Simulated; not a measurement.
Values are calculated unless marked as measured or tabulated.
Es XCI, configuration [He] 2s2 2p5.

Level of theory: Dirac Kohn-Sham, PBE, spin-unpolarised, spherical densities, point nucleus; open shells are shared between the two j in proportion to 2j + 1 (a radial shooting solver on a logarithmic mesh with Libxc functionals).

Energy parts (eV):
| part | energy |
|---|---|
| total | -558061.34 |
| kinetic | 779010.68 |
| electron-nucleus | -1359494.35 |
| Hartree | 27645.53 |
| exchange-correlation | -5223.20 |

Orbitals (lengths in bohr, moments of r in powers of bohr):
| orbital | occ. | eigenvalue (eV) | <r^2> |
|---|---|---|---|
| 1s1/2 | 2 | -149604.6 | 0.0002097 |
| 2s1/2 | 2 | -36499.92 | 0.002956 |
| 2p1/2 | 1.66667 | -35806.68 | 0.001989 |
| 2p3/2 | 3.33333 | -30006.57 | 0.003062 |

The highest occupied level is 2p3/2 at -30007 eV. For comparison, the ionisation energy in NIST's Atomic Spectra Database is 30100 eV (theoretical). In exact Kohn-Sham theory the highest level is minus the ionisation energy, but local and semilocal functionals leave it too shallow, through self-interaction and a potential that decays too fast; potentials with the right tail come closer. Summed over all electrons, <r^2> = 0.01985 bohr^2, which gives a Langevin (diamagnetic) susceptibility term of -0.0157 x 10^-6 cm^3/mol. The density falls to 0.001 e/bohr^3 at r = 0.23 bohr.

Beside tabulated values, note that spin-unpolarised runs miss the spin-polarisation part of the exchange energy of open shells.

Time and hardware: the calculation behind this took 0.04 s of wall time on one thread (processor not recorded).
